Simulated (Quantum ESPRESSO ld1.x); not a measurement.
ld1.x (Quantum ESPRESSO 7.5) input

```
 &input
    zed=94.0,
    iswitch=1,
    rel=2,
    dft='REVPBE',
    config='[Rn] 5f3',
    rel_dist='energy',
    verbosity='high',
    lsmall=.true.,
    prefix='ld1',
    max_out_wfc=37,
    file_charge='ld1.rho',
 /
```

Command: `OMP_NUM_THREADS=1 ld1.x < ld1.in > ld1.out`

Output (excerpt):

```
     Program LD1 v.7.5 starts

     --------------------------- All-electron run ----------------------------

     dirac relativistic calculation

     atomic number is 94.00
     dft =REVPBE   lsd =0 sic =0 latt =0  beta=0.20 tr2=1.0E-14
     Exchange-correlation= REVPBE
                           (   1   4   4   4   0   0   0)
     mesh =2145 r(mesh) = 100.35413 a.u. xmin = -8.00 dx = 0.00800
     1 Ry =  13.60569312 eV, c = 137.03599908

     n l j   nl                  e(Ry)          e(Ha)          e(eV)
     Spin orbit split results
     1 0 0.5 1S 1( 2.00)   -8979.084427981   -4489.542213990-122166.6672526
     2 0 0.5 2S 1( 2.00)   -1694.193193874    -847.096596937 -23050.6726869
     2 1 0.5 2P 1( 2.00)   -1634.250268058    -817.125134029 -22235.1076334
     2 1 1.5 2P 1( 4.00)   -1320.800990434    -660.400495217 -17970.4129524
     3 0 0.5 3S 1( 2.00)    -433.955372921    -216.977686461  -5904.2636330
     3 1 0.5 3P 1( 2.00)    -406.842872662    -203.421436331  -5535.3792747
     3 1 1.5 3P 1( 4.00)    -334.201087908    -167.100543954  -4547.0374434
     4 0 0.5 4S 1( 2.00)    -115.269250223     -57.634625111  -1568.3180450
     4 1 0.5 4P 1( 2.00)    -103.000596892     -51.500298446  -1401.3945128
     4 1 1.5 4P 1( 4.00)     -83.850904778     -41.925452389  -1140.8496785
     3 2 1.5 3D 1( 4.00)    -291.904310500    -145.952155250  -3971.5604699
     3 2 2.5 3D 1( 6.00)    -277.359109820    -138.679554910  -3773.6629331
     5 0 0.5 5S 1( 2.00)     -29.230549210     -14.615274605   -397.7018824
     5 1 0.5 5P 1( 2.00)     -24.391362940     -12.195681470   -331.8613990
     5 1 1.5 5P 1( 4.00)     -19.718481998      -9.859240999   -268.2836149
     4 2 1.5 4D 1( 4.00)     -64.508951809     -32.254475905   -877.6890020
     4 2 2.5 4D 1( 6.00)     -61.014118377     -30.507059189   -830.1393708
     6 0 0.5 6S 1( 2.00)      -7.666300920      -3.833150460   -104.3053377
     5 2 1.5 5D 1( 4.00)     -12.639746037      -6.319873018   -171.9725057
     5 2 2.5 5D 1( 6.00)     -11.935235119      -5.967617559   -162.3871464
     4 3 2.5 4F 1( 6.00)     -35.576390820     -17.788195410   -484.0414559
     4 3 3.5 4F 1( 8.00)     -34.648185793     -17.324092896   -471.4125832
     6 1 0.5 6P 1( 2.00)      -6.159065628      -3.079532814    -83.7983569
     6 1 1.5 6P 1( 4.00)      -5.255993336      -2.627996668    -71.5114324
     5 3 2.5 5F 1( 3.00)      -4.362702460      -2.181351230    -59.3575909
     5 3 3.5 5F 1( 0.00)      -4.264443507      -2.132221753    -58.0207097
     Averaged results
     1 0     1S 1( 2.00)   -8979.084427981   -4489.542213990-122166.6672526
     2 0     2S 1( 2.00)   -1694.193193874    -847.096596937 -23050.6726869
     2 1     2P 1( 6.00)   -1425.284082975    -712.642041488 -19391.9778461
     3 0     3S 1( 2.00)    -433.955372921    -216.977686461  -5904.2636330
     3 1     3P 1( 6.00)    -358.415016159    -179.207508080  -4876.4847205
     4 0     4S 1( 2.00)    -115.269250223     -57.634625111  -1568.3180450
     4 1     4P 1( 6.00)     -90.234135483     -45.117067741  -1227.6979566
     3 2     3D 1(10.00)    -283.177190092    -141.588595046  -3852.8219478
     5 0     5S 1( 2.00)     -29.230549210     -14.615274605   -397.7018824
     5 1     5P 1( 6.00)     -21.276108979     -10.638054489   -289.4762096
     4 2     4D 1(10.00)     -62.412051750     -31.206025875   -849.1592233
     6 0     6S 1( 2.00)      -7.666300920      -3.833150460   -104.3053377
     5 2     5D 1(10.00)     -12.217039486      -6.108519743   -166.2212901
     4 3     4F 1(14.00)     -35.045987947     -17.522993974   -476.8249572
     6 1     6P 1( 6.00)      -5.557017433      -2.778508717    -75.6070739
     5 3     5F 1( 3.00)      -4.306554487      -2.153277243    -58.5936588

     final scf error:  8.5E-15 reached in  28 iterations

     Etot =  -59376.121240 Ry,  -29688.060620 Ha, -807853.284428 eV

     Ekin =   73798.356308 Ry,   36899.178154 Ha, 1004077.788910 eV
     Encl = -153857.461705 Ry,  -76928.730852 Ha,-2093337.408638 eV
     Eh   =   21676.701981 Ry,   10838.350990 Ha,  294926.555068 eV
     Exc  =    -993.717824 Ry,    -496.858912 Ha,  -13520.219767 eV
```

Run on one thread of a shared host, so times are rough (Intel(R) Xeon(R) Processor @ 2.60GHz): 0.86 s of CPU time, 0.89 s wall, 28 iterations on 2145 mesh points.
